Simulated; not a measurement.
Consider the formal exchange of groups at the In–C bond: `C=[CH][InH][Cl]` + GeH₄ → `[Cl][InH][GeH3]` + ethylene.

Isolated molecules relaxed with PBE0-D4/def2-TZVP; ΔE leaves out vibrations. CCSD(T)/CBS is the MP2 limit (def2-TZVPP, def2-QZVPP) plus CCSD(T) − MP2 in def2-TZVPP, frozen cores. This one scheme is used for every species. Functionals use def2-TZVPP. B3LYP here is the variant with VWN-RPA as its local correlation; programs differ in this. def2 core potentials past Kr. For Ge, In outer-core shells are correlated without core-valence functions, which leaves a few kJ/mol of doubt a bond. Scalar relativity is left out up to krypton. Each species was taken in one conformer, which may not be the lowest.

`C=[CH][InH][Cl]`:

Z-matrix (Å, degrees):
```
C
C 1 1.330
H 1 1.087 2 122.0
H 1 1.088 2 121.8 3 -180.0
In 2 2.114 1 120.0 3 0.1
H 2 1.087 1 119.2 3 -180.0
Cl 5 2.356 2 108.6 1 0.1
H 5 1.703 2 138.5 1 180.0
```

GeH₄:

```xyz
5

Ge    0.000    0.000    0.000
H     0.168   -1.303    0.791
H    -1.467    0.156   -0.422
H     0.890   -0.042   -1.249
H     0.409    1.189    0.880
```

`[Cl][InH][GeH3]`:

Cartesian coordinates in Å:
```
Cl 2.871 -0.191 -0.987
In 0.721 -1.062 -0.595
Ge -0.820 0.706 0.505
H 0.597 -2.692 -1.113
H -0.209 1.150 1.843
H -0.927 1.931 -0.417
H -2.232 0.157 0.764
```

`C=C`:

Z-matrix (Å, degrees):
```
C
C 1 1.323
H 1 1.085 2 121.7
H 1 1.085 2 121.7 3 -180.0
H 2 1.085 1 121.7 3 -0.0
H 2 1.085 1 121.7 3 -180.0
```

| level | ΔE (kcal/mol) | difference from CCSD(T)/CBS |
| --- | --- | --- |
| LDA (SPW92) | -15.5 | -0.4 |
| BLYP-D4 | -16.0 | -0.9 |
| B3LYP-D4 | -16.3 | -1.2 |
| BHLYP-D4 | -16.5 | -1.4 |
| ωB97X-V | -14.7 | 0.4 |
| B2PLYP | -15.6 | -0.5 |
| PBE-QIDH | -15.4 | -0.3 |
| B3LYP | -17.1 | -2.0 |
| r2SCANh | -16.1 | -1.0 |
| RPA@PBE/def2-TZVPP | -13.0 | 2.1 |
| CCSD/def2-TZVPP | -14.6 | 0.5 |
| MP2/def2-QZVPP | -14.1 | 1.0 |
| SCS-MP2/def2-QZVPP | -14.0 | 1.1 |
| CCSD/def2-QZVPP | -14.8 | 0.3 |
| HF/CBS(def2) | -16.1 | -1.0 |
| MP2/CBS(def2) | -14.6 | 0.5 |
| CCSD(T)/CBS | -15.1 | 0 |

Largest T1 diagnostic among the species: 0.013.

Leaving LDA and LC-ωPBE aside and taking each functional with its dispersion term where it has one, the values, not all of them listed here, spread over 2.4 kcal/mol, from HSE06-D4 to B97M-V. LDA lies +1.4 kcal/mol from PBE without D4. The D4 term adds +0.8 kcal/mol with B3LYP and +0.4 kcal/mol with PBE0; it sums over pairs of atoms, weighted by their polarisabilities, and B3LYP, whose exchange is more repulsive, gets the larger term.

CCSD(T)/CBS has its own doubt, a few kJ/mol and more with outer-core shells, so smaller differences from it don't rank the levels.

Wall-clock times of runs on species here (5 to 8 atoms): BLYP-D4/def2-TZVPP single point (4 runs), 0.5 to 6 s each; BHLYP-D4/def2-TZVPP single point (4 runs), 0.7 to 8.5 s each; B3LYP-D4/def2-TZVPP single point (4 runs), 0.85 to 11 s each; wB97X-V/def2-TZVPP single point (4 runs), 1.5 to 15 s each; PBE0-D4/def2-TZVP vibrational analysis (3 runs), 12 s to 2.5 min each; PBE0-D4/def2-TZVP relaxation (4 runs), 2.5 to 93 s each. They ran on 2 threads of AMD EPYC 7R13 (where recorded). Some hosts were shared with other jobs. The program was a development build.
